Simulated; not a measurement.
Basis-set series for CH$_{5}$AlClNOSi, SMILES `[SiH3][NH][Al]1[O][CH]1Cl`. The species carries charge 0 and has multiplicity 1. The geometry is a stationary point of PBE0-D4/def2-TZVP. It is one conformer, not always the lowest.

```tsv
functional	basis	functions	energy (Eh)	HOMO (eV)	LUMO (eV)
PBE0-D4	def2-TZVPP	289	-1162.77915	-6.53	-1.58
PBE0-D4	def2-QZVPP	531	-1162.82072	-6.58	-1.65
ωB97M-V	def2-TZVPP	289	-1163.23534	-8.73	0.06
ωB97M-V	def2-QZVPP	531	-1163.27464	-8.79	-0.14
```

Q: Give the rows for def2-SVP. (An estimate is asked.)

A: the program gave:
```tsv
functional	basis	functions	energy (Eh)	HOMO (eV)	LUMO (eV)
PBE0-D4	def2-SVP	121	-1162.22372	-6.38	-1.36
ωB97M-V	def2-SVP	121	-1162.67644	-8.55	0.39
```

Positive LUMOs are unbound and depend on the basis.

Wall times of runs on this molecule (11 atoms): PBE0-D4/def2-SVP single point, 0.85 s; PBE0-D4/def2-TZVP vibrational analysis, 2.1 min. They ran on 4 threads of Intel Xeon 6975P-C. The hosts were shared with other jobs. The program was a development build.
